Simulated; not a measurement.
Two isomers of C2H6SSi: A = `CC1[SiH2]S1`, B = `[SiH3]/C=C\S`.

Gas-phase electronic energies from the program, PBE0-D4/def2-TZVP geometries. CCSD(T)/CBS is the MP2 limit (def2-TZVPP, def2-QZVPP) plus CCSD(T) − MP2 in def2-TZVPP, frozen cores. Functionals use def2-TZVPP. B3LYP here is the variant with VWN-RPA as its local correlation; programs differ in this. Each species was taken in one conformer, which may not be the lowest.

Which is lower in electronic energy at CCSD(T)/CBS, and by how much? (Estimate.)

The program gave: A, by 80.8 kJ/mol.

Give E(B) − E(A) in kJ/mol with B3LYP-D4, PBE0-D4, CCSD/def2-TZVPP, PBE-D4, CCSD(T)/def2-TZVPP, BLYP-D4, ωB97M-V. (Estimate.)

Computed: B3LYP-D4 65.8, PBE0-D4 89.5, CCSD/def2-TZVPP 75.5, PBE-D4 81.8, CCSD(T)/def2-TZVPP 76.1, BLYP-D4 57.3, ωB97M-V 81.4. None reverses the order clearly.

Does the order hold for the free energy at 298.15 K (harmonic terms from PBE0-D4)? (An estimate is asked.)

The program gave: Yes: G(B) − G(A) = +57.6 kJ/mol, for one conformer each. Modes under 60 cm⁻¹, often nearly free rotors, make the harmonic entropy too high.

Largest T1 diagnostic: 0.013.

From PBE to PBE0 (25 % exact exchange), in def2-TZVPP and without D4, E(B) − E(A) moves by +7.8 kJ/mol. Leaving LDA and LC-ωPBE aside and taking each functional with its dispersion term where it has one, the values, not all of them listed here, spread over 37.4 kJ/mol, from BLYP-D4 to PBE-QIDH. LDA lies +8.3 kJ/mol from PBE without D4.

Wall-clock times of runs on species here (10 atoms): BLYP-D4/def2-TZVPP single point (2 runs), 3.1 to 3.4 s each; PBE0-D4/def2-TZVPP single point (2 runs), 4.4 to 4.6 s each; MP2/def2-QZVPP single point (2 runs), 28 to 32 s each; PBE0-D4/def2-TZVP vibrational analysis (2 runs), 3.1 to 3.2 min each. They ran on 2 threads of Arm Neoverse V1. The hosts were shared, so the times are rough. The program was a development build.
